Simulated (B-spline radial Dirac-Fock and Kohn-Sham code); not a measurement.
# Ionisation cross sections of La⁺ by electron impact

System: La⁺ in the configuration [Xe] 5d2.

The run's input, task.json:

```json
{"items": [{
  "Z": 57,
  "q": 1,
  "cfg": [[1, 0, 2], [2, 0, 2], [2, 1, 6], [3, 0, 2], [3, 1, 6], [3, 2, 10], [4, 0, 2], [4, 1, 6], [4, 2, 10], [5, 0, 2], [5, 1, 6], [5, 2, 2]],
  "A": 139,
  "rrms": 4.855,
  "do": "impact",
  "T": [10.0, 15.0, 20.0, 30.0, 40.0, 50.0, 70.0, 100.0, 150.0, 200.0, 300.0, 500.0, 1000.0, 2000.0, 3000.0, 5000.0, 10000.0, 15000.0, 20000.0, 30000.0, 50000.0, 100000.0, 200000.0, 300000.0, 1000000.0],
  "ie": 11.185
}]}
```

Launch: `python xray2_run.py task.json out`

Model: the relativistic binary-encounter-Bethe (RBEB) model with Dirac-Fock orbital kinetic energies; direct ionisation only. Program: an atomic code on a B-spline grid. For shells bound by less than 100 eV the term U + B of the denominator is divided by n when n is 3 or more, and by 2 for n = 1, 2 in singly charged ions. Excitation-autoionisation and multiple ionisation are left out; it is a semi-empirical estimate, least reliable for totals near the maximum.

Orbital inputs (open shells are filled statistically over j, and the NIST value is set on the highest orbital of the configuration average):

| subshell | N | B (eV) | source of B | U (eV) |
| --- | --- | --- | --- | --- |
| 1s | 2 | 39157.9 | Dirac-Fock −ε | 49887.8 |
| 2s | 2 | 6343.0 | Dirac-Fock −ε | 11027.2 |
| 2p1/2 | 2 | 5966.2 | Dirac-Fock −ε | 10956.9 |
| 2p3/2 | 4 | 5551.7 | Dirac-Fock −ε | 9462.1 |
| 3s | 2 | 1405.4 | Dirac-Fock −ε | 3293.7 |
| 3p1/2 | 2 | 1245.7 | Dirac-Fock −ε | 3197.3 |
| 3p3/2 | 4 | 1163.0 | Dirac-Fock −ε | 2861.9 |
| 3d3/2 | 4 | 886.7 | Dirac-Fock −ε | 2708.6 |
| 3d5/2 | 6 | 869.2 | Dirac-Fock −ε | 2628.2 |
| 4s | 2 | 306.3 | Dirac-Fock −ε | 960.6 |
| 4p1/2 | 2 | 245.1 | Dirac-Fock −ε | 885.3 |
| 4p3/2 | 4 | 227.4 | Dirac-Fock −ε | 803.7 |
| 4d3/2 | 4 | 125.0 | Dirac-Fock −ε | 651.3 |
| 4d5/2 | 6 | 121.9 | Dirac-Fock −ε | 632.1 |
| 5s | 2 | 52.85 | Dirac-Fock −ε | 195.7 |
| 5p1/2 | 2 | 34.19 | Dirac-Fock −ε | 157.9 |
| 5p3/2 | 4 | 31.50 | Dirac-Fock −ε | 141.1 |
| 5d3/2 | 0.8 | 11.31 | NIST ionisation energy + computed splitting | 58.03 |
| 5d5/2 | 1.2 | 11.18 | NIST ionisation energy | 55.64 |

Inner-shell cross sections in barn (the model is not trusted for the total of d- and f-block atoms):

```tsv
T (eV)	K	L1	L2	L3	M4	M5
1000	–	–	–	–	4450	8270
2000	–	–	–	–	33300	53300
3000	–	–	–	–	43900	69300
5000	–	–	–	–	48100	75200
10000	–	242	303	817	42000	65200
15000	–	427	498	1240	35500	55000
20000	–	510	580	1400	30700	47400
30000	–	558	623	1460	24400	37600
50000	3.39	536	590	1350	17900	27500
100000	13.2	442	482	1080	11700	18000
200000	18.4	352	382	846	8150	12500
300000	20.1	316	342	754	6920	10600
1e+06	25.6	286	307	673	5630	8640
```
